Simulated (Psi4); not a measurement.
C$_{3}$H$_{7}$O, doublet, geometry from GFN2-xTB.

Input for Psi4:
```
memory 2 GB

molecule {
0 2
  O    -0.05892672    1.35633054   -0.11322781
  C    -0.02863471    0.02565496    0.35439911
  H     0.82063304    1.73921461   -0.02733603
  H     0.14012484    0.02515463    1.45324908
  C    -1.32028118   -0.61414156    0.06029069
  C     1.14796001   -0.75883329   -0.27258888
  H     1.05098018   -0.75215105   -1.35533659
  H    -2.03739428   -0.10086714   -0.54501858
  H     2.09748678   -0.30189391    0.00291482
  H    -1.53264840   -1.58991250    0.44633478
  H     1.13796680   -1.78626957    0.07840942
}

set basis sto-3g
set reference uhf
set freeze_core true
set mp2_type conv
set scf_type pk
set puream true
set d_convergence 1e-8

energy('ccsd(t)')
print_variables()
```

Task: What does this run give for the SCF-reference <S^2>, number of basis functions, nuclear repulsion energy, coupled-cluster correlation energy (without the perturbative part), total energy, MP2 correlation energy?

Result: 
```
Item                                                                       Value
------------------------------------------------------------------  ------------
SCF-reference <S^2>                                                        0.765
number of basis functions                                                     27
nuclear repulsion energy                                             127.0763 Eh
coupled-cluster correlation energy (without the perturbative part)    -0.2282 Eh
total energy                                                        -190.2959 Eh
MP2 correlation energy                                                -0.1690 Eh
```

These values belong to the state on which the SCF converged, which isn't shown to be the lowest.
